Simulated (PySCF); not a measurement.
PhCH2CHF2, C8H8F2.
Structure used (PBE0-D3(BJ)/def2-SVP), in Å, numbered top down from 1:
```xyz
18
C8H8F2 angstrom
F      2.455    0.352    1.446
C      2.517    0.223    0.099
F      3.763   -0.202   -0.211
C      1.501   -0.786   -0.383
C      0.079   -0.345   -0.172
C     -0.701    0.090   -1.248
C     -2.009    0.529   -1.052
C     -2.556    0.541    0.229
C     -1.786    0.112    1.310
C     -0.480   -0.327    1.112
H      2.370    1.224   -0.344
H      1.713   -1.728    0.148
H      1.697   -0.961   -1.451
H     -0.278    0.079   -2.257
H     -2.604    0.861   -1.906
H     -3.581    0.884    0.386
H     -2.208    0.118    2.318
H      0.120   -0.656    1.963
```

The calculation used PBE0-D3(BJ)/def2-SVP geometry optimisation, gas phase in PySCF.

Take the most abundant isotopes and a rigid rotor. The values belong to one conformer with, in the numbering `[F:1][CH:2]([F:3])[CH2:4][c:5]1[cH:6][cH:7][cH:8][cH:9][cH:10]1`, F1–C2–C4–C5 66°, C2–C4–C5–C6 106°.

Problem. Give the principal moments of inertia and the rotational constants in MHz.

Solution. Ia = 151.90, Ib = 687.57, Ic = 789.95 u·Å²; 505379 MHz·u·Å²/I gives A = 3327, B = 735.0, C = 639.8 MHz.

Problem. What kind of rotor is it?

Solution. A near-prolate asymmetric top; Ray's κ = -0.929.

Problem. What does the inertial defect say?

Solution. Not planar: Δ = Ic − Ia − Ib = -49.53 u·Å². For a rigid frame Δ = −2 Σ m c², so Σ m c² = 24.77 u·Å² lies off the ab plane: 6.81 from hydrogen and 17.95 from heavier atoms. The atom farthest from that plane is 1.65 Å away.

Problem. Give the other two planar moments, Paa and Pbb, and the rms extents of the mass along the axes.

Solution. Paa = Σ m a² = (Ib + Ic − Ia)/2 = 662.81 and Pbb = Σ m b² = (Ia + Ic − Ib)/2 = 127.14 u·Å². With the mass M = 142.06 u, the rms extents √(P/M) along a, b and c are 2.16, 0.95, 0.42 Å.

Problem. Which types of transition are allowed, and where do some lines up to J = 2 fall?

Solution. The dipole components are |μa| = 1.62 D, |μb| = 1.00 D, |μc| = 0.07 D. The squared components, which scale the intensities, stand as 1.00 : 0.38 : 0.00 (a : b : c). Some lines, for components of 0.1 D or more:

| type | branch | J(Ka,Kc) | MHz | lower level (cm⁻¹) |
| --- | --- | --- | --- | --- |
| a | R | 1(0,1) ← 0(0,0) | 1375 | 0.000 |
| a | R | 2(1,2) ← 1(1,1) | 2654 | 0.132 |
| b | Q | 1(1,0) ← 1(0,1) | 2687 | 0.046 |
| a | R | 2(0,2) ← 1(0,1) | 2747 | 0.046 |
| b | Q | 2(1,1) ← 2(0,2) | 2785 | 0.137 |
| a | R | 2(1,1) ← 1(1,0) | 2845 | 0.135 |
| b | R | 1(1,1) ← 0(0,0) | 3967 | 0.000 |
| b | R | 2(1,2) ← 1(0,1) | 5246 | 0.046 |
| b | Q | 2(2,0) ← 2(1,1) | 7778 | 0.230 |
| b | Q | 2(2,1) ← 2(1,2) | 8062 | 0.221 |
| b | R | 2(2,1) ← 1(1,0) | 10621 | 0.135 |
| b | R | 2(2,0) ← 1(1,1) | 10718 | 0.132 |

Not checked by PBE0-D3(BJ)/def2-SVP frequencies. These are rigid-rotor constants of the computed structure; measured ground-state constants (B0) also hold zero-point vibration.

On one thread of an Arm Neoverse V1, no GPU, shared host, this took 2.9 min. These figures are those of the optimisation.
